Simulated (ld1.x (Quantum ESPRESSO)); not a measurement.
# Scattering properties, PAW potential for Cd (Z = 48)

| Quantity | Value |
| --- | --- |
| Element | cadmium |
| Generator | ld1.x (Quantum ESPRESSO) 7.5 |
| Type | PAW |
| Functional | LDA (PZ) |
| Relativity | fully relativistic |
| Frozen core | [Ar] 3d10 |
| Valence charge | 20 |
| Reference configuration | 4s2 4p6 4d10 5s1 5p0 (charge +1) |
| Partial waves | 4s (bound): rcut 1.55, rcutus 1.70 bohr; 5s (bound): rcut 1.55, rcutus 1.70 bohr; 4p (bound): rcut 1.50, rcutus 1.95 bohr; 5p (bound, empty): rcut 1.50, rcutus 1.95 bohr; 4d (bound): rcut 1.35, rcutus 1.60 bohr; 4d channel at 0.6 Ry: rcut 1.35, rcutus 1.60 bohr; 4f channel at -0.15 Ry: rcut 1.15, rcutus 1.55 bohr; 4f channel at 2.6 Ry: rcut 1.15, rcutus 1.55 bohr |
| Local potential | all-electron potential smoothed inside 1.25 bohr (lloc = -1) |
| Core correction | a·sin(br)/r model core, default radius (ld1.x builds one for every PAW set, though the input has nlcc=.false.) |
| Augmentation charge | PSQ, inside the norm-conserving radii |

Open shells are filled in proportion to 2j + 1 (rel_dist='average').

The phase is arctan(r·u′/u) with u = r·R(r), unwrapped; energies in Ry, scanned from -10 to 5 Ry. A pole is an energy at which the radial function vanishes at the test radius. The pseudo phase is shifted by a multiple of π to meet the all-electron one at the reference energy, and phase errors are pseudo minus all-electron; the curves can meet again beyond the range given. Levels narrower than the energy grid can be missing from the lists of poles.

```csv
channel,radius (bohr),reference energy (Ry),"poles, all-electron","poles, pseudo",unbroken range about the reference energy with phases within 0.05 rad,phase error 1 Ry above the reference energy (rad)
s,2.14,-0.99,"-8.38, 3.22","-8.38, 3.23",the whole range,+0.000
p1/2,2.14,-0.58,"-5.79, 4.71","-5.79, 4.10",below 5.0,-0.011
p3/2,2.14,-0.55,-5.33,"-5.33, 4.32",below 4.8,-0.011
d3/2,2.14,-1.56,-1.09,"-1.10, 2.05",below 1.7,-0.001
d5/2,2.14,-1.50,-1.02,"-1.02, 2.08",below 1.8,-0.000
f5/2,2.14,-0.15,3.66,3.66,the whole range,+0.000
f7/2,2.14,-0.15,3.67,3.67,the whole range,+0.000
```

The ghost test of this file was not conclusive.

Phases in the s channel:

| E (Ry) | all-electron | pseudo |
| --- | --- | --- |
| -10.00 | 1.397 | 1.397 |
| -9.52 | 1.388 | 1.388 |
| -9.04 | 1.371 | 1.371 |
| -8.56 | 1.233 | 1.233 |
| -8.08 | -1.721 | -1.721 |
| -7.60 | -1.750 | -1.750 |
| -7.12 | -1.764 | -1.764 |
| -6.64 | -1.777 | -1.777 |
| -6.16 | -1.790 | -1.790 |
| -5.68 | -1.805 | -1.805 |
| -5.20 | -1.822 | -1.822 |
| -4.72 | -1.842 | -1.842 |
| -4.24 | -1.867 | -1.867 |
| -3.76 | -1.899 | -1.899 |
| -3.28 | -1.942 | -1.942 |
| -2.80 | -2.002 | -2.002 |
| -2.32 | -2.094 | -2.094 |
| -1.84 | -2.246 | -2.246 |
| -1.36 | -2.534 | -2.534 |
| -0.88 | -3.087 | -3.087 |
| -0.40 | -3.758 | -3.758 |
| 0.08 | -4.167 | -4.167 |
| 0.56 | -4.376 | -4.376 |
| 1.04 | -4.494 | -4.494 |
| 1.52 | -4.570 | -4.570 |
| 2.00 | -4.624 | -4.623 |
| 2.48 | -4.664 | -4.664 |
| 2.96 | -4.697 | -4.696 |
| 3.44 | -4.725 | -4.724 |
| 3.92 | -4.750 | -4.749 |
| 4.40 | -4.773 | -4.772 |
| 4.88 | -4.796 | -4.795 |

Timing: the calculation behind this took 5.8 s of wall time on one thread (processor not recorded).
